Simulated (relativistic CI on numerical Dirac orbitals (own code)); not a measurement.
Line list: Electric-dipole lines, Lv⁶⁸⁺

These numbers are calculated, not measured: Dirac-Coulomb-Breit CI, orbitals from a KLI potential per configuration, model QED (radiative potential, 1s self-energy scaled to tabulated hydrogen-like ionisation energies up to Z = 110 and extrapolated), unscaled Slater integrals (own radial code, finite nucleus).

Configuration list (outside the closed core [Ar] 3d10): 4s2 4p6 4d10 4f2, 4s2 4p6 4d9 4f3, 4s2 4p6 4d10 4f 5s, 4s2 4p5 4d10 4f3, 4s2 4p6 4d10 5s2, 4s2 4p6 4d10 4f 5p, 4s2 4p6 4d9 4f2 5s, 4s 4p6 4d10 4f3, 4s2 4p6 4d10 5s 5p, 4s2 4p6 4d10 4f 5d, 4s2 4p6 4d9 4f2 5p, 4s2 4p6 4d10 4f 5f, 4s2 4p6 4d10 4f 5g, 4s2 4p6 4d10 5p 5d, 4s2 4p5 4d10 4f2 5s, 4s2 4p6 4d10 4f 6s, 4s2 4p6 4d10 4f 6p, 4s2 4p6 4d10 4f 6d, 4s2 4p6 4d10 4f 6g, 4s 4p6 4d10 4f 5s2, 4s2 4p6 4d10 4f 7s, 4s2 4p6 4d10 5s 5d, 4s2 4p6 4d9 5s2 5d, 4s2 4p6 4d10 5p2, 4s2 4p6 4d9 5s 5p2, 4s2 4p6 4d10 5d2, 4s2 4p6 4d9 5s 5d2. Double excitations out of closed p, d and f shells are left out; levels of such configurations are missing from the list, as are those of other unlisted configurations, and high levels can miss mixing partners.

```csv
λ vac (nm),Lower,Upper,A (s⁻¹),gf,Branching (%)
1.8557,4s2 4p6 4d10 4f2 3F_2 [2],4s2 4p6 4d9 4f3 3D°_1 [282],1.36e+13,2.11e+00,67.5
1.8773,4s2 4p6 4d10 4f2 3H_4 [1],4s2 4p6 4d9 4f3 3G°_3 [266],1.51e+13,5.59e+00,85.5
1.8776,4s2 4p6 4d10 4f2 1G_4 [5],4s2 4p6 4d9 4f3 3D°_3 [333],9.65e+12,3.57e+00,57.5
1.8810,4s2 4p6 4d10 4f2 3H_5 [4],4s2 4p6 4d9 4f3 3G°_4 [324],1.12e+13,5.33e+00,70.3
1.8869,4s2 4p6 4d10 4f2 1I_6 [7],4s2 4p6 4d9 4f3 1H°_5 [341],1.21e+13,7.12e+00,98.0
1.8932,4s2 4p6 4d10 4f2 3H_6 [10],4s2 4p6 4d9 4f3 3G°_5 [379],1.24e+13,7.34e+00,99.8
1.8952,4s2 4p6 4d10 4f2 3F_4 [11],4s2 4p6 4d9 4f3 3D°_3 [381],1.22e+13,4.61e+00,94.3
1.8981,4s2 4p6 4d10 4f2 1I_6 [7],4s2 4p6 4d9 4f3 1I°_6 [335],1.62e+13,1.13e+01,95.7
1.8984,4s2 4p6 4d10 4f2 3H_5 [4],4s2 4p6 4d9 4f3 3H°_5 [311],1.01e+13,5.98e+00,77.1
1.9114,4s2 4p6 4d10 4f2 3H_6 [10],4s2 4p6 4d9 4f3 3H°_6 [371],1.58e+13,1.12e+01,99.9
1.9125,4s2 4p6 4d10 4f2 3F_4 [11],4s2 4p6 4d9 4f3 3F°_4 [373],1.20e+13,5.93e+00,99.9
1.9180,4s2 4p6 4d10 4f2 3H_4 [1],4s2 4p6 4d9 4f3 3H°_4 [250],1.49e+13,7.40e+00,99.7
1.9292,4s2 4p6 4d10 4f2 3F_4 [11],4s2 4p6 4d9 4f3 3G°_5 [367],1.15e+13,7.08e+00,99.8
1.9387,4s2 4p6 4d10 4f2 3H_6 [10],4s2 4p6 4d9 4f3 3I°_7 [363],9.20e+12,7.78e+00,99.7
1.9693,4s2 4p6 4d10 4f2 3H_5 [4],4s2 4p6 4d9 4f3 3I°_6 [286],4.05e+12,3.06e+00,98.8
1.9714,4s2 4p6 4d10 4f2 3F_2 [2],4s2 4p6 4d9 4f3 3F°_2 [244],1.03e+13,2.99e+00,99.9
1.9839,4s2 4p6 4d10 4f2 1I_6 [7],4s2 4p6 4d9 4f3 1K°_7 [289],5.17e+12,4.58e+00,100.0
2.0470,4s2 4p6 4d10 4f2 3H_4 [1],4s2 4p6 4d9 4f3 3I°_5 [225],3.89e+12,2.68e+00,99.3
2.3766,4s2 4p6 4d10 4f2 3H_4 [1],4s2 4p6 4d9 4f3 3I°_5 [99],4.94e+12,4.60e+00,100.0
2.4291,4s2 4p6 4d10 4f2 3H_4 [1],4s2 4p6 4d9 4f3 3H°_4 [94],2.78e+12,2.21e+00,99.9
```

Terms are leading LS components. Brackets give the number of a level in order of energy, since labels repeat. The list gives strong lines, with weight on those to low levels, without lines whose two gauges differ by over a factor of 2.5, among the lowest 400 of 2106 levels, so that lines to higher ones, which can be the strongest, are missing. Levels whose partners in the same complex of configurations lie outside the list can be far off, and so can their lines. Rates are taken at the computed energies, electric ones in the length gauge.

At this charge energies of transitions that change n are usually good to better than 1 %, and those within a shell (Δn = 0) to a few per cent.

LS names give the leading component of a level, which can be under half, so a name can repeat, a term be missing and a line seem to break the LS rules.

Run time: the calculation behind this took 3.7 s of wall time on one thread of Arm Neoverse V1. The host was shared with other jobs, which can slow a run.
